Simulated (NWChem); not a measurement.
Species: C₂H₆AlN; SMILES of its parts CC#N.[AlH3]

```xyz
10

Al     1.8781     0.1013     0.6899
H      2.3169    -1.4392     0.6117
H      2.5366     1.1145    -0.3648
H      1.4802     0.6854     2.1296
C     -2.3606    -0.2425    -1.1576
C     -1.0383    -0.1354    -0.5827
N      0.0147    -0.0501    -0.1245
H     -2.6057    -1.3000    -1.3323
H     -2.3954     0.2990    -2.1138
H     -3.1010     0.1909    -0.4701
```
Atoms are numbered in this order, from 1.

Computed with NWChem. Pople sets run with spherical d functions. Coordinates come from a PBE0/def2-SVP optimisation. Atomic charges in e: unrestrained fits to the electrostatic potential beside Mulliken populations; buried atoms are poorly determined by the fit.

Question: What does the run give for Hartree-Fock/6-31G*? Quantities: ESP Al1; Mulliken Al1; ESP C5; Mulliken C5; ESP C6; Mulliken C6; ESP N7; Mulliken N7; relative RMS misfit of the potential (%).

Answer: The ESP Al1 comes out as 0.64 and the Mulliken Al1 is 0.52. The ESP C5 is -0.16 and the Mulliken C5 is -0.57. The ESP C6 comes out as 0.40 and the Mulliken C6 is 0.43. The ESP N7 is -0.31 and the Mulliken N7 is -0.46. The relative RMS misfit of the potential (%) is 14.
